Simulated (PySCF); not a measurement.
Species: C3H7BO2.
Geometry (PBE0-D3(BJ)/def2-SVP, Å), atoms numbered from 1 in this order:
```
atom  x, y, z in Å
B1     2.0581   -0.3937    1.2423
C2     0.7316   -0.2412    0.4448
O3    -0.4353   -0.7342    1.0334
C4    -1.5029   -0.2620    0.2456
C5    -0.8958    0.9246   -0.5389
O6     0.4139    1.0284   -0.0384
H7     2.1835   -1.3268    1.9940
H8     2.9855    0.3256    0.9702
H9     1.0150   -0.9127   -0.4359
H10   -2.3280    0.0320    0.9116
H11   -1.8710   -1.0481   -0.4395
H12   -1.4159    1.8783   -0.3675
H13   -0.8897    0.7206   -1.6266
```

The calculation used PySCF, PBE0-D3(BJ)/def2-SVP geometry optimisation, gas phase.

Masses are those of the commonest isotopes; rigid-rotor values at the optimised geometry. The values belong to one conformer with, in the numbering `[BH2:1][CH:2]1[O:3][CH2:4][CH2:5][O:6]1`, H–B1–C2–O3 30° and -159°, B1–C2–O3–C4 169°, C2–O3–C4–C5 -19°, O3–C4–C5–O6 -3°, C4–C5–O6–C2 25°.

Task: Give the principal moments of inertia and the rotational constants in GHz.

Result: Ia = 68.85, Ib = 144.13, Ic = 199.46 u·Å²; 505379 MHz·u·Å²/I gives 7341, 3506 and 2534 MHz, that is A = 7.3406, B = 3.5063, C = 2.5337 GHz.

Task: Classify the top.

Result: An asymmetric top; Ray's κ = -0.595.

Task: What does the inertial defect say?

Result: Not planar: Δ = Ic − Ia − Ib = -13.52 u·Å². For a rigid frame Δ = −2 Σ m c², so Σ m c² = 6.76 u·Å² lies off the ab plane: 5.19 from hydrogen and 1.57 from heavier atoms. The atom farthest from that plane is 1.39 Å away.

Task: Give the other two planar moments, Paa and Pbb, and the rms extents of the mass along the axes.

Result: Paa = Σ m a² = (Ib + Ic − Ia)/2 = 137.37 and Pbb = Σ m b² = (Ia + Ic − Ib)/2 = 62.09 u·Å². With the mass M = 86.05 u, the rms extents √(P/M) along a, b and c are 1.26, 0.85, 0.28 Å.

Task: Predict some low-J microwave lines.

Result: The dipole components are |μa| = 1.63 D, |μb| = 0.05 D, |μc| = 0.80 D. Intensities carry the squares of the components, which stand as 1.00 : 0.00 : 0.24 (a : b : c). Some lines, for components of 0.1 D or more:

```tsv
type	branch	J(Ka,Kc)	MHz	lower level (cm⁻¹)
a	Q	1(1,0) ← 1(1,1)	973	0.329
a	Q	2(1,1) ← 2(1,2)	2918	0.700
c	Q	2(1,2) ← 2(0,2)	3024	0.599
c	Q	1(1,1) ← 1(0,1)	3834	0.201
a	R	1(0,1) ← 0(0,0)	6040	0.000
c	R	1(1,0) ← 0(0,0)	10847	0.000
a	R	2(1,2) ← 1(1,1)	11107	0.329
c	Q	2(2,1) ← 2(1,1)	11503	0.797
a	R	2(0,2) ← 1(0,1)	11917	0.201
a	R	2(1,1) ← 1(1,0)	13053	0.362
c	R	2(1,1) ← 1(0,1)	17860	0.201
c	R	2(2,0) ← 1(1,0)	24718	0.362
c	R	2(2,1) ← 1(1,1)	25528	0.329
```

No PBE0-D3(BJ)/def2-SVP frequencies stand behind this structure, so it isn't proved a minimum. Constants of a rigid frame at the computed geometry: no zero-point averaging, no centrifugal distortion. Quadrupole hyperfine structure (11B) is left out.

The PBE0-D3(BJ)/def2-SVP geometry optimisation behind this (13 atoms in its input) took 84 s on one thread of Arm Neoverse N1, with a peak memory of 0.52 GiB. The host was shared with other jobs.
